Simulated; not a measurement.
Consider the redistribution: `C#[C][GeH2][CH3]` + `C[O][In]([CH3])[NH2]` → `C#[C][GeH]([CH3])[CH3]` + `[CH3][In]([NH2])[OH]`.

Isolated molecules relaxed with PBE0-D4/def2-TZVP; ΔE leaves out vibrations. CBS: MP2 limit from def2 TZ/QZ plus the TZ coupled-cluster correction, frozen cores. Functionals use def2-TZVPP. B3LYP here is the variant with VWN-RPA as its local correlation; programs differ in this. def2 core potentials past Kr. For Ge, In outer-core shells are correlated without core-valence functions, which leaves a few kJ/mol of doubt a bond. Scalar relativity is left out up to krypton. One conformer a species, not always the lowest.

| level | ΔE (eV) |
| --- | --- |
| r2SCAN-D4 | -0.96 |
| B3LYP-D4 | -0.91 |
| MP2/def2-QZVPP | -1.10 |
| SCS-MP2/def2-QZVPP | -1.02 |

Q: What does CCSD(T)/CBS give? (Estimate.)

A: Computed: -1.01 eV. The listed levels differ from it by 0.05, 0.10, -0.09, -0.01 eV.

Largest T1 diagnostic among the species: 0.015.

In def2-TZVPP, CCSD(T) changes the Hartree–Fock value by −0.15 eV (the triples alone add −0.01 eV) and MP2 changes it by −0.24 eV.

CCSD(T)/CBS has its own doubt, a few kJ/mol and more with outer-core shells, so smaller differences from it don't rank the levels.

Wall times of runs on species here: PBE0-D4/def2-TZVP vibrational analysis (3 runs), 89 s to 2.6 min each. They ran on 2 to 4 threads of various AMD EPYC and Arm Neoverse processors, plus one NVIDIA H100 GPU for one of the runs. Shared hosts and GPUs; development build.
